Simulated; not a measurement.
Reactions of BClH₂O (`OBCl`).

Gas-phase electronic energies from the program, PBE0-D4/def2-TZVP geometries. CBS: MP2 limit from def2 TZ/QZ plus the TZ coupled-cluster correction, frozen cores. This one scheme is used for every species, atoms too. DFT in def2-TZVPP. Open shells (•) are unrestricted, without spin–orbit coupling. Spin–orbit coupling would lower the free atoms: a little for F. Elements past krypton have def2 core potentials. Bonds to In, Sn are less sure, by a few kJ/mol each and by 10 to 20 or more in all where they break to atoms, as the def2 sets lack core-valence functions. Each species was taken in one conformer, which may not be the lowest.

```json
{"reaction": "`OBCl` + F• → `O[B]Cl`• + H–F", "HF/CBS(def2) (kJ/mol)": "-31", "PBE-D4 (kJ/mol)": "-146", "r2SCAN-D4 (kJ/mol)": "-131", "CCSD/CBS(def2) (kJ/mol)": "-120"}
{"reaction": "`OBCl` + H₂S → `OBS` + HCl", "HF/CBS(def2) (kJ/mol)": "33", "PBE-D4 (kJ/mol)": "21", "r2SCAN-D4 (kJ/mol)": "24", "CCSD/CBS(def2) (kJ/mol)": "26"}
{"reaction": "`OBCl` + `C[O][In]([O]C)[O]C` → `COB(O)Cl` + `C[O][InH][O]C`", "HF/CBS(def2) (kJ/mol)": "-128", "PBE-D4 (kJ/mol)": "-117", "r2SCAN-D4 (kJ/mol)": "-125", "CCSD/CBS(def2) (kJ/mol)": "-118"}
{"reaction": "`OBCl` + `[OH][SnH3]` → `OB[O][SnH3]` + HCl", "HF/CBS(def2) (kJ/mol)": "-62", "PBE-D4 (kJ/mol)": "-48", "r2SCAN-D4 (kJ/mol)": "-54", "CCSD/CBS(def2) (kJ/mol)": "-59"}
{"reaction": "`OBCl` + `OB([SiH3])C(F)Cl` → `OBC(F)Cl` + `OB([SiH3])Cl`", "HF/CBS(def2) (kJ/mol)": "-12", "PBE-D4 (kJ/mol)": "-10", "r2SCAN-D4 (kJ/mol)": "-11", "CCSD/CBS(def2) (kJ/mol)": "-12"}
```

Give the CCSD(T)/CBS values in the same order. (An estimate is asked.)

The program gave: -126, 25, -114, -58, -12 kJ/mol.

Largest T1 diagnostic: 0.017, for `C[O][InH][O]C`.

Wall-clock times of runs on species here (2 to 16 atoms): PBE0-D4/def2-TZVPP single point (14 runs), 0.15 to 4.3 s each on 2 to 4 threads, plus one NVIDIA H100 GPU for one of the runs; PBE0-D4/def2-TZVP vibrational analysis (11 runs), 1.2 s to 3.9 min each on 2 to 4 threads, plus one NVIDIA H100 GPU for one of the runs. They ran on various AMD EPYC and Arm Neoverse processors (where recorded). Some hosts and some GPUs were shared, so the times are rough. The program was a development build.
